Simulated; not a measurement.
# A rate constant, worked out

An elementary step of GeH$_{4}$, closed shell (GeH₂ + H₂ → GeH₂ + H₂; Ge–H, H–H broken or loosened, Ge–H, H–H formed or tightened). The start structure is the complex of the reactants, bound by 0.26 eV, and the electronic barrier above it is 0.513 eV by CCSD(T) at an estimated basis limit (MP2 extrapolated from triple and quadruple zeta, plus CCSD(T) − MP2 in triple zeta). Computed with an electronic-structure code (basis: def2-TZVPP and def2-QZVPP); correlated methods freeze the cores. Filled d shells of the heavier atoms are correlated. The def2 sets are not built for correlating such inner shells, so the correlated values are less sure here. Extrapolation: Hartree–Fock as exp(−7.88 √X), correlation as X^−2.97. Harmonic wavenumbers at PBE0-D4/def2-TZVP, in cm⁻¹:

Start: 370, 551, 658, 713, 923, 1137, 1940, 1952, 3700.

Saddle: 1351i, 778, 956, 971, 1173, 1700, 1823, 1905, 1951.

(1) Work out the transition-state-theory rate constant at 400 K from these numbers alone (harmonic vibrations; rotation, path degeneracy and anharmonicity left out), and the Wigner tunnelling factor. Use 1 cm⁻¹ = 1.2398 × 10⁻⁴ eV and k_B = 8.617 × 10⁻⁵ eV/K.

The T1 diagnostic stays at or below 0.014.

Results:

(1) Zero-point energies, half the sums: start 11944/2 cm⁻¹ = 0.7404 eV; saddle, real modes only, 11257/2 cm⁻¹ = 0.6978 eV.
Barrier with zero-point energy: 0.513 + 0.6978 − 0.7404 = 0.4704 eV.
k_BT = 0.03447 eV, so the barrier is 13.65 k_BT.
Vibrational partition functions from the zero-point level, ln q = −Σ ln(1 − exp(−hν/k_BT)): start 0.689, saddle 0.147.
k = (k_BT/h) exp(ln q‡ − ln q) exp(−E0/k_BT), with log₁₀(k_BT/h in s⁻¹) = 12.92: log₁₀ k = 12.92 + (-0.542 − 13.65)/2.3026 = 6.76, so k ≈ 6 × 10^(6) s⁻¹.
Wigner factor: 1 + (hν‡/k_BT)²/24 = 1 + (4.86)²/24 = 1.98, too large for this simple formula to be trusted. A change of 1 kcal/mol (0.043 eV) in the barrier would change k by a factor of 3.5 at this temperature.

For scale, one of the runs: CCSD(T)/def2-TZVPP, 104 basis functions (an equivalent command: `dft run in.yaml --threads 2`). Hardware: 2 CPU threads, shared host. Wall time about 2.3 s.
